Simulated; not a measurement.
Minus the highest occupied eigenvalue as an estimate of the ionisation energy, Sr20+ to Sr37+. The LB94 potential has the -1/r tail that LDA and GGA lack but no energy functional. Method: scalar-relativistic Kohn-Sham, LB94 model potential, spin-polarised, spherical densities, finite nucleus; open shells are filled with parallel spins first (spin-orbit coupling, left out, can overturn this in heavy ions); Fermi nuclear charge, rms radius 4.224 fm; computed with a radial shooting solver on a logarithmic mesh with Libxc functionals.

Sr20+: configuration [Ar]; HOMO 3p; -e(HOMO) (eV) 933.59; <r> (bohr) 0.433; IE, NIST (eV) 932; kind semi-emp.
Sr21+: configuration [Ne] 3s2 3p5; HOMO 3p down; -e(HOMO) (eV) 985.61; <r> (bohr) 0.427; IE, NIST (eV) 982; kind semi-emp.
Sr22+: configuration [Ne] 3s2 3p4; HOMO 3p down; -e(HOMO) (eV) 1038.3; <r> (bohr) 0.422; IE, NIST (eV) 1038; kind semi-emp.
Sr23+: configuration [Ne] 3s2 3p3; HOMO 3p up; -e(HOMO) (eV) 1100.1; <r> (bohr) 0.418; IE, NIST (eV) 1105; kind semi-emp.
Sr24+: configuration [Ne] 3s2 3p2; HOMO 3p up; -e(HOMO) (eV) 1154.8; <r> (bohr) 0.413; IE, NIST (eV) 1165; kind semi-emp.
Sr25+: configuration [Ne] 3s2 3p1; HOMO 3p up; -e(HOMO) (eV) 1210.2; <r> (bohr) 0.408; IE, NIST (eV) 1211; kind semi-emp.
Sr26+: configuration [Ne] 3s2; HOMO 3s; -e(HOMO) (eV) 1336.6; <r> (bohr) 0.416; IE, NIST (eV) 1333; kind semi-emp.
Sr27+: configuration [Ne] 3s1; HOMO 3s up; -e(HOMO) (eV) 1394.4; <r> (bohr) 0.412; IE, NIST (eV) 1387.2; kind semi-emp.
Sr28+: configuration [Ne]; HOMO 2p; -e(HOMO) (eV) 3342.1; <r> (bohr) 0.147; IE, NIST (eV) 3345; kind semi-emp.
Sr29+: configuration [He] 2s2 2p5; HOMO 2p down; -e(HOMO) (eV) 3494.4; <r> (bohr) 0.145; IE, NIST (eV) 3497; kind semi-emp.
Sr30+: configuration [He] 2s2 2p4; HOMO 2p down; -e(HOMO) (eV) 3646.9; <r> (bohr) 0.143; IE, NIST (eV) 3664; kind semi-emp.
Sr31+: configuration [He] 2s2 2p3; HOMO 2p up; -e(HOMO) (eV) 3840.4; <r> (bohr) 0.141; IE, NIST (eV) 3830; kind semi-emp.
Sr32+: configuration [He] 2s2 2p2; HOMO 2p up; -e(HOMO) (eV) 4001.6; <r> (bohr) 0.140; IE, NIST (eV) 4053; kind semi-emp.
Sr33+: configuration [He] 2s2 2p1; HOMO 2p up; -e(HOMO) (eV) 4162.9; <r> (bohr) 0.138; IE, NIST (eV) 4232; kind semi-emp.
Sr34+: configuration [He] 2s2; HOMO 2s; -e(HOMO) (eV) 4457.1; <r> (bohr) 0.160; IE, NIST (eV) 4465; kind semi-emp.
Sr35+: configuration [He] 2s1; HOMO 2s up; -e(HOMO) (eV) 4609.4; <r> (bohr) 0.159; IE, NIST (eV) 4612.4; kind theory
Sr36+: configuration [He]; HOMO 1s; -e(HOMO) (eV) 19292.9; <r> (bohr) 0.0389; IE, NIST (eV) 19345.6; kind theory
Sr37+: configuration 1s1; HOMO 1s up; -e(HOMO) (eV) 19950.0; <r> (bohr) 0.0385; IE, NIST (eV) 20025.3; kind theory

Reference values: NIST Atomic Spectra Database (exp. = measured, semi-emp. = semi-empirical, theory = theoretical value adopted there). Open shells are spherical and high-spin; term and fine-structure splittings are not resolved.

Run times: 18 timed runs behind this took 0.03 to 0.15 s of wall time each (median 0.11 s), on one thread (processor not recorded).
